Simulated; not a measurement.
Input:

Input:
```yaml
crystal:
  periodic: [false, false, false]
  atoms:
    - {symbol: Al, position_ang: [-0.00000000, -0.00000000, -0.73119133]}
    - {symbol: O, position_ang: [0.00000000, 0.00000000, 0.95029607]}
    - {symbol: H, position_ang: [0.00000000, 0.00000000, 1.90311872]}
basis:
  gaussian:
    orbitals: def2-TZVP
hamiltonian:
  xc: {name: PBE}
relax: {f_tol: 0.003, max_steps: 100}
```

Task: Which total energy does the run end on?

Result: -318.11800 Eh (PBE/def2-TZVP). The basis has 74 functions.
